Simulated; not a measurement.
Species: At I. Configuration: [Hg] 6p3 6d2 (not the ground configuration). All-electron calculation, non-relativistic Kohn-Sham, OLYP, spin-polarised, spherical densities, point nucleus; open shells are filled with parallel spins first (spin-orbit coupling, left out, can overturn this in heavy ions); relativity is left out, which matters for an element this heavy. Program: a radial shooting solver on a logarithmic mesh with Libxc functionals.

Unscreened Slater integrals over Kohn-Sham orbitals (hartree). They are taken over the spin-up orbitals. Empty in this configuration: 7s.

\begin{tabular}{lr}
integral & value \\ \hline
F0(6d,6d) & 0.19727 \\
F2(6d,6d) & 0.098444 \\
F4(6d,6d) & 0.063520 \\
F0(6d,6p) & 0.24530 \\
F2(6d,6p) & 0.10490 \\
G1(6d,6p) & 0.10896 \\
G3(6d,6p) & 0.067436 \\
F0(6d,6s) & 0.25202 \\
G2(6d,6s) & 0.061800 \\
F0(6d,5d) & 0.26609 \\
F2(6d,5d) & 0.042940 \\
F4(6d,5d) & 0.016392 \\
G0(6d,5d) & 0.0075477 \\
G2(6d,5d) & 0.0095788 \\
G4(6d,5d) & 0.0079723 \\
F0(6d,7s) & 0.16281 \\
G2(6d,7s) & 0.058675 \\
F0(6p,6p) & 0.36028 \\
F2(6p,6p) & 0.19721 \\
F0(6p,6s) & 0.38575 \\
G1(6p,6s) & 0.26046 \\
F0(6p,5d) & 0.44532 \\
F2(6p,5d) & 0.13324 \\
G1(6p,5d) & 0.039560 \\
G3(6p,5d) & 0.036913 \\
F0(6p,7s) & 0.18369 \\
G1(6p,7s) & 0.013409 \\
F0(6s,6s) & 0.41939 \\
F0(6s,5d) & 0.50687 \\
G2(6s,5d) & 0.064192 \\
F0(6s,7s) & 0.18645 \\
G0(6s,7s) & 0.0072589 \\
F0(5d,5d) & 0.81735 \\
F2(5d,5d) & 0.43204 \\
F4(5d,5d) & 0.29157 \\
F0(5d,7s) & 0.19437 \\
G2(5d,7s) & 0.0052085 \\
F0(7s,7s) & 0.14555 \\
\end{tabular}

Derived for the open shells (J is the average intra-shell exchange parameter used in DFT+U). 6p: J = F2/5 = 0.03944 hartree. 6d: Racah B = F2/49 - 5 F4/441 = 0.001289 hartree, C = 35 F4/441 = 0.005041 hartree, C/B = 3.91, F4/F2 = 0.645, J = (F2 + F4)/14 = 0.01157 hartree.

The calculation behind this took 0.2 s of wall time on one thread (processor not recorded).
